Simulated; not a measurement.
`[F][AlH][SbH2]` + `B[SiH2]CN` → `[BH2][AlH][SbH2]` + `NC[SiH2]F`  (redistribution)

Program: an electronic-structure code. Geometries: PBE0-D4/def2-TZVP. ΔE: electronic, gas phase. CCSD(T)/CBS adds triple-zeta CCSD(T) − MP2 to the extrapolated MP2 energy (def2 sets, frozen cores). Functionals use def2-TZVPP. Elements past krypton have def2 core potentials. For Sb outer-core shells are correlated without core-valence functions, which leaves a few kJ/mol of doubt a bond. One conformer a species, not always the lowest.

```json
{"level": "LC-ωPBE", "ΔE (kcal/mol)": "13.0"}
{"level": "CCSD/def2-TZVPP", "ΔE (kcal/mol)": "12.1"}
```

(1) What does CCSD(T)/CBS give? (Best estimate.)

Largest T1 diagnostic among the species: 0.014.

## Answers

(1) Computed: +12.6 kcal/mol. The listed levels differ from it by 0.4, -0.5 kcal/mol.

From BLYP to BHLYP (50 % exact exchange), in def2-TZVPP and without D4, ΔE moves by −1.1 kcal/mol. At CCSD(T), def2-SVP lies +2.2 kcal/mol from the extrapolated value and def2-TZVPP −0.2 kcal/mol.

CCSD(T)/CBS has its own doubt, a few kJ/mol and more with outer-core shells, so smaller differences from it don't rank the levels.

Wall-clock times of runs on species here (6 to 12 atoms): LC-wPBE/def2-TZVPP single point (4 runs), 3 to 4.1 s each; PBE0-D4/def2-TZVP vibrational analysis (4 runs), 1.7 to 3.7 min each. They ran on 2 threads of Arm Neoverse V1 or Intel Xeon Platinum 8259CL. The hosts were shared with other jobs. The program was a development build.
